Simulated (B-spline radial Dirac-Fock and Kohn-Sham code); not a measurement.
L-shell conversion coefficients of Ds against transition energy

The computed values come from a radial B-spline solver: a Dirac-Hartree-Slater potential of the neutral atom with a Latter tail (no hole, which puts coefficients of high multipoles low close above an edge), finite nucleus with surface currents. Subshells within 1 keV of threshold and pair formation are left out.

| energy (keV) | E1 | E3 | E4 | E5 | M1 | M5 |
| --- | --- | --- | --- | --- | --- | --- |
| 39.8 | 1.43 | 133000 | 1.28e+06 | 7.43e+06 | 356 | 7.36e+08 |
| 50 | 0.824 | 38100 | 437000 | 3.37e+06 | 182 | 1.39e+08 |
| 55.6 | 0.636 | 21400 | 251000 | 2.07e+06 | 133 | 6.30e+07 |
| 60.2 | 0.523 | 13900 | 164000 | 1.40e+06 | 105 | 3.46e+07 |
| 86.5 | 0.214 | 1950 | 21500 | 184000 | 36.4 | 2.24e+06 |
| 100 | 0.150 | 900 | 9370 | 77400 | 23.9 | 755000 |
| 158 | 0.0500 | 83.1 | 685 | 4660 | 6.36 | 26600 |
| 159 | 0.0493 | 80.5 | 661 | 4480 | 6.25 | 25400 |
| 200 | 0.0290 | 25.5 | 183 | 1100 | 3.24 | 5100 |
| 254 | 0.0170 | 8.01 | 49.8 | 261 | 1.64 | 1030 |
| 261 | 0.0160 | 7.04 | 43.0 | 222 | 1.52 | 859 |
| 433 | 0.00563 | 0.733 | 3.28 | 12.7 | 0.367 | 39.1 |
| 486 | 0.00451 | 0.455 | 1.90 | 6.87 | 0.266 | 20.6 |
| 500 | 0.00428 | 0.406 | 1.67 | 5.93 | 0.245 | 17.6 |
| 502 | 0.00424 | 0.399 | 1.64 | 5.81 | 0.243 | 17.2 |
| 505 | 0.00420 | 0.390 | 1.59 | 5.63 | 0.239 | 16.7 |
| 943 | 0.00139 | 0.0408 | 0.117 | 0.296 | 0.0419 | 0.808 |
| 1000 | 0.00126 | 0.0338 | 0.0940 | 0.232 | 0.0356 | 0.629 |
| 1240 | 0.000887 | 0.0177 | 0.0442 | 0.0985 | 0.0194 | 0.264 |
| 1450 | 0.000689 | 0.0114 | 0.0265 | 0.0553 | 0.0125 | 0.146 |
| 1700 | 0.000532 | 0.00742 | 0.0163 | 0.0319 | 0.00792 | 0.0831 |
| 2000 | 0.000410 | 0.00491 | 0.0102 | 0.0188 | 0.00495 | 0.0481 |

Question: How fast do they fall between 1450 and 2000 keV?

Answer: As powers of the energy: E1 E^-1.62, E3 E^-2.61, E4 E^-2.98, E5 E^-3.35, M1 E^-2.88, M5 E^-3.46. Within one type (E or M) the higher multipoles fall faster.
